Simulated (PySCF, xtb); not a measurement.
Si(Cl)(F)2(NCO) (CClF2NOSi), SMILES O=C=N[Si](F)(F)Cl. The values are those of a single conformer.

Harmonic wavenumbers (cm⁻¹) from xtb 6.7.1 with GFN2-xTB at its own minimum, in rising order: 29, 57, 153, 163, 236, 238, 255, 494, 496, 521, 717, 878, 912, 1556, 2522.

Q: What does PBE-D3(BJ)/def2-SVP run with PySCF 2.14.0 give at its own minimum? (Estimate from the structure and the level; the computed values follow.)

A: 36, 46, 205, 206, 290, 309, 318, 518, 583, 584, 684, 892, 969, 1512, 2421. Paired by order, the mean absolute difference is 48 cm⁻¹ and the zero-point energies are 13.2 and 13.7 kcal/mol.
